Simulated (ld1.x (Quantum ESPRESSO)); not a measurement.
**actinium: RRKJ pseudisation with PBE, scalar-relativistic reference atom.**

ld1.x (Quantum ESPRESSO) 7.5 input, shortened:

```
&input
   title='Ac', zed=89., rel=1, dft='PBE', iswitch=3,
   config='[Rn] 5f0 6d1 7s1 7p0'
 /
 &inputp
   pseudotype=2, tm=.false., lloc=1,
   nlcc=.true., new_core_ps=.true.
 /
4
6S  1  0   2.00   0.00  2.70  2.70  0.0
6D  3  2   1.00   0.00  4.20  4.20  0.0
5F  4  3   0.00   0.00  2.30  2.30  0.0
6P  2  1   6.00   0.00  2.25  2.25  0.0
 &test
   configts(1)='5f0 6s2 6p6 6d1 7s1 7p0'
 /
```

Occupied shells without a wave of their own: 7s. They enter only through the test configuration that unscreens the potential, and ld1.x also counts them in the model core charge.

All-electron outer shells of the reference configuration (PBE, scalar-relativistic, ld1.x):

```json
{"shell": "5p", "level (eV)": "-180.95", "outermost node (bohr)": "0.43", "outermost maximum (bohr)": "0.75"}
{"shell": "5d", "level (eV)": "-85.94", "outermost node (bohr)": "0.45", "outermost maximum (bohr)": "0.86"}
{"shell": "6s", "level (eV)": "-46.37", "outermost node (bohr)": "0.84", "outermost maximum (bohr)": "1.45"}
{"shell": "6p", "level (eV)": "-25.87", "outermost node (bohr)": "0.95", "outermost maximum (bohr)": "1.75"}
{"shell": "7s", "level (eV)": "-8.67", "outermost node (bohr)": "1.89", "outermost maximum (bohr)": "3.57"}
{"shell": "6d", "level (eV)": "-7.45", "outermost node (bohr)": "1.17", "outermost maximum (bohr)": "2.55"}
{"shell": "5f", "level (eV)": "-5.60", "outermost node (bohr)": "0.47", "outermost maximum (bohr)": "1.25"}
{"shell": "7p", "level (eV)": "-5.14", "outermost node (bohr)": "2.36", "outermost maximum (bohr)": "4.71"}
```

Calculated quality:

```
Cutoffs needed      : 30 Ry and 45 Ry (the cutoffs (Ry, on a coarse ladder) from which the occupation-weighted sum of valence levels, in a spherical-Bessel basis at the reference potential, stays within 10 and 1 mRy of its value at 400 Ry)
Ghost test          : no extra level below or beside the all-electron valence levels (s, d, f, p tested) (spherical-Bessel basis up to 400 Ry, 20 bohr box)
Configuration tests : 2 of 7 tests not solved or not reliable; not counted: 5f0 6s2 6p6 6d1 7s0 7p1 (solver errors, printed error -2.9 eV); 5f0 6s2 6p6 6d0 7s2 7p1 (solver errors, printed error -1.1 eV)
```

The potential misses its own reference levels by up to 0.7 eV. ld1.x takes every shell without a wave as core, so the model core holds the 7s electrons as well and exchange and correlation see them twice. This cancels in the reference configuration, but the file is broken for other ones, and its errors say nothing about a proper core correction.

Generation and tests took about 2.2 s on one core of a shared server CPU.
